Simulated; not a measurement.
Computed with an electronic-structure code on PBE0-D4/def2-TZVP structures; ΔE is electronic, products minus reactants. CCSD(T)/CBS is the MP2 limit (def2-TZVPP, def2-QZVPP) plus CCSD(T) − MP2 in def2-TZVPP, frozen cores. This one scheme is used for every species. Functionals use def2-TZVPP. B3LYP here is the variant with VWN-RPA as its local correlation; programs differ in this. Each species was taken in one conformer, which may not be the lowest.

Reaction (formal exchange of groups at a B–C bond): `O=CB[SiH3]` + `BC(O)[SiH3]` → `BC([SiH3])B[SiH3]` + `O=CO`

Is it downhill or uphill in electronic energy at CCSD(T)/CBS, and by how much? (Estimate.)

Computed: Downhill: ΔE = -45.6 kcal/mol.

What do these levels give: PBE-D4, r2SCAN-D4, PBE0-D4, ωB97X-V, B2PLYP, r2SCAN, B3LYP, HF/def2-TZVPP, MP2/def2-TZVPP, SCS-MP2/def2-TZVPP, HF/def2-QZVPP, MP2/CBS(def2)? (Estimate.)

The program gave: PBE-D4 -43.2, r2SCAN-D4 -45.0, PBE0-D4 -46.8, ωB97X-V -45.6, B2PLYP -43.6, r2SCAN -44.6, B3LYP -41.0, HF/def2-TZVPP -45.9, MP2/def2-TZVPP -49.0, SCS-MP2/def2-TZVPP -46.6, HF/def2-QZVPP -45.8, MP2/CBS(def2) -48.7 kcal/mol.

Largest T1 diagnostic among the species: 0.021, so the coupled-cluster value is less sure than usual.

From PBE to PBE0 (25 % exact exchange), in def2-TZVPP and without D4, ΔE moves by −3.8 kcal/mol. The D4 term adds −2.7 kcal/mol with B3LYP and −1.5 kcal/mol with PBE0; it sums over pairs of atoms, weighted by their polarisabilities, and B3LYP, whose exchange is more repulsive, gets the larger term.

Wall times of runs on species here (5 to 15 atoms): PBE-D4/def2-TZVPP single point (4 runs), 1.4 to 3.7 s each on 2 to 4 threads; wB97X-V/def2-TZVPP single point (4 runs), 3.2 to 12 s each on 2 to 4 threads; PBE0-D4/def2-TZVP relaxation (4 runs), 11 to 60 s each on 2 to 4 threads; CCSD(T)/def2-QZVPP single point, 8 min on 2 threads. They ran on various AMD EPYC and Arm Neoverse processors. The hosts were shared, so the times are rough. The program was a development build.
